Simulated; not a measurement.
Species: Ts I. Configuration: [Rn] 5f14 6d10 7s2 7p5 (a chosen configuration; the ground configuration is not known). All-electron calculation, Dirac Kohn-Sham, PBE, spin-unpolarised, spherical densities, point nucleus; open shells are shared between the two j in proportion to 2j + 1. Program: a radial shooting solver on a logarithmic mesh with Libxc functionals.

Radial electron density D(r) = 4 pi r^2 rho(r):

r (bohr)  D(r) (e/bohr)
0.002129          182.4
0.002955          210.8
0.00407           227.0
0.005604          225.4
0.007718          206.9
0.01063           186.3
0.01464           187.2
0.02016           216.7
0.02776           239.2
0.03823           218.2
0.05264           201.1
0.07308           238.4
0.1006            226.4
0.1386            174.8
0.1909            194.7
0.2628            143.1
0.362             83.97
0.4985            82.46
0.6865            51.99
0.9453            28.82
1.302             16.62
1.793             8.114
2.489             3.420
3.427             1.323
4.72             0.3712
6.5             0.05767
8.951          0.003699

D(r) has 5 maxima, at r = 0.00466, 0.0280, 0.0831, 0.195, 0.449 bohr, and minima at 0.0124, 0.0498, 0.143, 0.383 bohr, inside which lie 2.33, 10.42, 30.27, 63.88 electrons.

The calculation behind this needed 0.32 s on one thread (processor not recorded).
